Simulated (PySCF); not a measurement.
Level of theory: core-valence-separated Tamm–Dancoff BHandHLYP/aug-pcX-1 (pcseg-1 on H, def2-SVPD on Si, def2-SVPD on Cl) in PySCF, non-relativistic, gas phase, PBE0-D3(BJ)/def2-SVP geometry. The energies are unshifted.

Main lines of an unknown, eV (oscillator strength): C K: 285.6 (0.015), 285.6 (0.012), 285.6 (0.010), 285.6 (0.007), 285.8 (0.009). Listed: the first five lines at most of each edge with a tenth or more of its strongest line's intensity; roots within 0.03 eV on the same or equivalent atoms are summed. Only the lowest roots were sought, and the top ones are left out.

Question: Which candidate gives them?
A. `Cl[SiH2]C1CCC1`
B. `[SiH3][C@H]1C[C@H](Cl)C1`
C. `Cl[C@@H]1CC[SiH2]C1`
D. `C=C(C[SiH3])CCl`

Answer: A. 

- `Cl[SiH2]C1CCC1`: C K: 285.6 (0.015), 285.6 (0.012), 285.6 (0.010), 285.6 (0.007), 285.8 (0.009). First C line listed at 285.6 eV, hole on the sp3 carbon bound to silicon.
- `[SiH3][C@H]1C[C@H](Cl)C1`: C K: 285.2 (0.067), 285.6 (0.013), 285.9 (0.032), 286.1 (0.034), 286.2 (0.034). First C line listed at 285.2 eV, hole on the sp3 C–Cl carbon.
- `C=C(C[SiH3])CCl`: C K: 282.5 (0.056), 283.0 (0.062), 284.8 (0.064), 285.6 (0.009), 285.7 (0.009). First C line listed at 282.5 eV, hole on the terminal =CH2 carbon (1s→π*).
- `Cl[C@@H]1CC[SiH2]C1`: C K: 284.9 (0.072), 285.2 (0.010), 285.3 (0.014), 285.7 (0.013), 285.7 (0.022). First C line listed at 284.9 eV, hole on the sp3 C–Cl carbon.

One conformer each; other structures than these candidates weren't tested.

Conformer computed: `[Cl:1][SiH2:2][CH:3]1[CH2:4][CH2:5][CH2:6]1`: Cl1–Si2–C3–C4 -168°.

Timing: 4 timed runs behind this (inputs of 15 atoms) needed 12 to 48 s of wall time each, on one thread of AMD EPYC 9R14 (where recorded). Some hosts were shared with other jobs.
